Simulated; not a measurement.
Reactions of CH3BrCd, SMILES `[CH3][Cd][Br]`.

Gas-phase electronic energies from the program, PBE0-D4/def2-TZVP geometries. CCSD(T)/CBS adds triple-zeta CCSD(T) − MP2 to the extrapolated MP2 energy (def2 sets, frozen cores). Functionals use def2-TZVPP. def2 core potentials past Kr. For Br, Cd, In outer-core shells are correlated without core-valence functions, which leaves a few kJ/mol of doubt a bond. Scalar relativity is left out up to krypton. One conformer a species, not always the lowest.

```
                                                                         reaction  CCSD(T)/CBS(def2) (kJ/mol)
`[CH3][Cd][Br]` + `Cl[SiH2]S[SiH](Cl)Cl` → `[Cl][Cd][Br]` + `C[SiH2]S[SiH](Cl)Cl`                         -40
                `[CH3][Cd][Br]` + `N[SiH2]CCl` → `[CH3][Cd][NH2]` + `ClC[SiH2]Br`                           ?
               `[CH3][Cd][Br]` + `NC[SiH](O)O` → `[CH3][Cd][OH]` + `NC[SiH](O)Br`                         145
  `[CH3][Cd][Br]` + `[OH][In]([SH])[SH]` → `[CH3][Cd][SH]` + `[OH][In]([SH])[Br]`                           ?
                    `[CH3][Cd][Br]` + `F[SiH]1CS1` → `[F][Cd][Br]` + `C[SiH]1CS1`                          86
                               `[CH3][Cd][Br]` + `OBCF` → `[OH][Cd][Br]` + `CBCF`                         120
```

Q: Fill in the missing values. (Best estimate.)

A: The calculation gave: `[CH3][Cd][Br]` + `N[SiH2]CCl` → `[CH3][Cd][NH2]` + `ClC[SiH2]Br`: +123.6 kJ/mol; `[CH3][Cd][Br]` + `[OH][In]([SH])[SH]` → `[CH3][Cd][SH]` + `[OH][In]([SH])[Br]`: +15.7 kJ/mol.

Largest T1 diagnostic: 0.015, for `[OH][In]([SH])[SH]`.

Wall times of runs on species here (3 to 12 atoms): PBE0-D4/def2-TZVPP single point (19 runs), 0.9 to 8.5 s each on 2 to 4 threads, plus one NVIDIA H100 GPU for 2 of the runs; PBE0-D4/def2-TZVP vibrational analysis (13 runs), 14 s to 3.3 min each on 2 to 4 threads. They ran on various AMD EPYC, Arm Neoverse and Intel Xeon processors (where recorded). Some hosts and some GPUs were shared with other jobs. The program was a development build.
